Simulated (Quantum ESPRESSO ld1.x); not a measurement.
The mean radii <r> (bohr) of the occupied orbitals of an atom or ion are listed with their occupations. All-electron calculation, Dirac Kohn-Sham, LDA (Slater exchange, VWN5 correlation), spin-unpolarised, spherical densities, point nucleus. Program: ld1.x of Quantum ESPRESSO 7.5.

| orbital | occ. | <r> |
|---|---|---|
| 1s1/2 | 2 | 0.01237 |
| 2s1/2 | 2 | 0.05086 |
| 2p1/2 | 2 | 0.04080 |
| 2p3/2 | 4 | 0.05174 |
| 3s1/2 | 2 | 0.1287 |
| 3p1/2 | 2 | 0.1199 |
| 3p3/2 | 4 | 0.1373 |
| 3d3/2 | 4 | 0.1170 |
| 3d5/2 | 1 | 0.1221 |

Name the element and its charge. Open shells, if any, fill j = l - 1/2 first.

Answer. Z = 98, californium, charge +75: Cf75+ in [Ar] 3d5. The 1s radius gives Z: for a bare nucleus <r> = (2 gamma + 1)/(2Z) with gamma = sqrt(1 - (Z/c)^2), 0.01223 bohr for Z = 98, and screening makes it slightly larger (0.01237 here). The occupations add up to 23, and the charge is Z minus that.

The calculation behind this took 0.61 s (wall time) on one thread (processor not recorded).
